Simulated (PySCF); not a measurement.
C4H5, charge +1, multiplicity 1. Atoms are numbered in the order given.

```xyz
9

C     -0.1766     1.8473     0.0000
C      0.1643     0.6106     0.0000
C      0.5458    -0.7110     0.0000
C     -0.4212    -1.6878     0.0000
H     -0.3267     2.3953     0.9448
H     -0.3267     2.3953    -0.9448
H      1.6136    -0.9623     0.0000
H     -1.4870    -1.4339     0.0000
H     -0.1466    -2.7491     0.0000
```
Charge +1, spin multiplicity 1.

Coordinates come from a B3LYP-D3(BJ)/def2-SVP optimisation. The multiplicity is an assumed one; other spin states were not compared. The isomer is the one that the SMILES or the coordinates give; other isomers of the formula were not compared. Other conformers were not sampled.

Calculation: ωB97X/def2-TZVPD in PySCF.

Mulliken values depend strongly on the basis, most of all with diffuse functions as here. ESP charges are fitted to the potential on shells at 1.4 to 2.0 van der Waals radii. Atomic charges (e):

```
atom     ESP fit  meta-Löwdin  Mulliken    IAO
----  ----------  -----------  --------  -----
C1    (withheld)        -0.21     -0.46  -0.27
C2          0.38         0.28      0.24   0.28
C3         -0.15        -0.14     -0.13  -0.19
C4    (withheld)         0.05     -0.48  -0.02
H5          0.35         0.23      0.37   0.26
H6          0.35         0.23      0.37   0.26
H7          0.21         0.19      0.38   0.22
H8    (withheld)         0.18      0.38   0.22
H9    (withheld)         0.19      0.34   0.23
```

### Question
Complete the blanks. (An estimate is asked for; the answer gives what the named calculation found.)

### Answer

- C1, ESP fit: -0.54
- C4, ESP fit: 0.00
- H8, ESP fit: 0.19
- H9, ESP fit: 0.22
